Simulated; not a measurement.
Reactions of CH₄MgS₂, SMILES `C[S][Mg][SH]`.

Program: an electronic-structure code. Geometries: PBE0-D4/def2-TZVP. ΔE: electronic, gas phase. CCSD(T)/CBS adds triple-zeta CCSD(T) − MP2 to the extrapolated MP2 energy (def2 sets, frozen cores). This one scheme is used for every species. For Ge, Mg outer-core shells are correlated without core-valence functions, which leaves a few kJ/mol of doubt a bond. Scalar relativity is left out up to krypton. Each species was taken in one conformer, which may not be the lowest.

**Question.** Order these by ΔE at CCSD(T)/CBS, lowest first. (Estimate.)
A. `C[S][Mg][SH]` + `CCS` → `[MgH][SH]` + `CSC(C)S`
B. `C[S][Mg][SH]` + `C[N](C)[GeH3]` → `C[N](C)[Mg][SH]` + `C[S][GeH3]`
C. `C[S][Mg][SH]` + `C[SiH](F)S` → `[F][Mg][SH]` + `CS[SiH](C)S`
D. `C[S][Mg][SH]` + `[CH3][Al]([SH])[Cl]` → `C[S][Mg][Cl]` + `[CH3][Al]([SH])[SH]`

**Answer.** D (-13.8 kJ/mol), C (+11.8 kJ/mol), B (+23.3 kJ/mol), A (+155.4 kJ/mol).

Largest T1 diagnostic: 0.011, for `C[SiH](F)S`.

Wall-clock times of runs on species here: PBE0-D4/def2-TZVP vibrational analysis (10 runs), 8 s to 4 min each. They ran on 2 to 4 threads of various Arm Neoverse and Intel Xeon processors (where recorded). Some shared hosts; development build.
